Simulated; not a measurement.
Md90+, 11 electrons, occupied as [Ne] 3s1.

Method: non-relativistic Kohn-Sham, TPSS, spin-polarised, spherical densities, point nucleus; open shells are filled with parallel spins first (spin-orbit coupling, left out, can overturn this in heavy ions); meta-GGA in the generalised Kohn-Sham scheme; relativity is left out, which matters for an element this heavy; computed with a radial shooting solver on a logarithmic mesh with Libxc functionals.

Energy parts (eV):
part                       energy
total                  -544608.97
kinetic                 544596.25
electron-nucleus      -1114683.70
Hartree                  30290.06
exchange-correlation     -4811.59

Orbitals (lengths in bohr, moments of r in powers of bohr; <r^-3> diverges for s and p1/2; r(max) is where P^2 peaks):
[
 {"orbital": "1s up", "occ.": "1", "eigenvalue (eV)": "-131373.2", "<1/r>": "100.5", "<r^4>": "2.239e-07", "<r^-3>": "-", "r(max)": "0.009935"},
 {"orbital": "1s down", "occ.": "1", "eigenvalue (eV)": "-131368.2", "<1/r>": "100.5", "<r^4>": "2.239e-07", "<r^-3>": "-", "r(max)": "0.009935"},
 {"orbital": "2s up", "occ.": "1", "eigenvalue (eV)": "-30391.88", "<1/r>": "24.28", "<r^4>": "0.00003218", "<r^-3>": "-", "r(max)": "0.05321"},
 {"orbital": "2s down", "occ.": "1", "eigenvalue (eV)": "-30385.20", "<1/r>": "24.28", "<r^4>": "0.00003213", "<r^-3>": "-", "r(max)": "0.05321"},
 {"orbital": "2p up", "occ.": "3", "eigenvalue (eV)": "-29883.01", "<1/r>": "24.26", "<r^4>": "0.00001968", "<r^-3>": "38700", "r(max)": "0.04110"},
 {"orbital": "2p down", "occ.": "3", "eigenvalue (eV)": "-29877.31", "<1/r>": "24.26", "<r^4>": "0.00001966", "<r^-3>": "38710", "r(max)": "0.04110"},
 {"orbital": "3s up", "occ.": "1", "eigenvalue (eV)": "-13056.95", "<1/r>": "10.49", "<r^4>": "0.0007491", "<r^-3>": "-", "r(max)": "0.1364"},
 {"orbital": "3s down", "occ.": "0", "eigenvalue (eV)": "-13019.48", "<1/r>": "10.50", "<r^4>": "0.0007478", "<r^-3>": "-", "r(max)": "0.1363"},
 {"orbital": "3p up", "occ.": "0", "eigenvalue (eV)": "-12871.71", "<1/r>": "10.44", "<r^4>": "0.0006172", "<r^-3>": "10750", "r(max)": "0.1268"},
 {"orbital": "3p down", "occ.": "0", "eigenvalue (eV)": "-12838.30", "<1/r>": "10.46", "<r^4>": "0.0006152", "<r^-3>": "10790", "r(max)": "0.1266"},
 {"orbital": "4s up", "occ.": "0", "eigenvalue (eV)": "-7221.303", "<1/r>": "5.830", "<r^4>": "0.007301", "<r^-3>": "-", "r(max)": "0.2607"}
]

The highest occupied level is 3s up at -13057.0 eV. Virial ratio -V/T = 2.00002. The density falls to 0.001 e/bohr^3 at r = 0.39 bohr. For comparison, the ionisation energy in NIST's Atomic Spectra Database is 15400 eV (theoretical). In exact Kohn-Sham theory the highest level is minus the ionisation energy, but local and semilocal functionals leave it too shallow, through self-interaction and a potential that decays too fast; potentials with the right tail come closer. Summed over all electrons, <r^2> = 0.05162 bohr^2, which gives a Langevin (diamagnetic) susceptibility term of -0.0409 x 10^-6 cm^3/mol. The spin density at the nucleus is 10607 e/bohr^3 (1s 27, 2s -1, 3s 10581). The electron density at the nucleus is 7.358e+05 e/bohr^3. Spin moment in Bohr magnetons: 1.

Cost: the calculation behind this took 0.07 s (wall time) on one thread (processor not recorded).
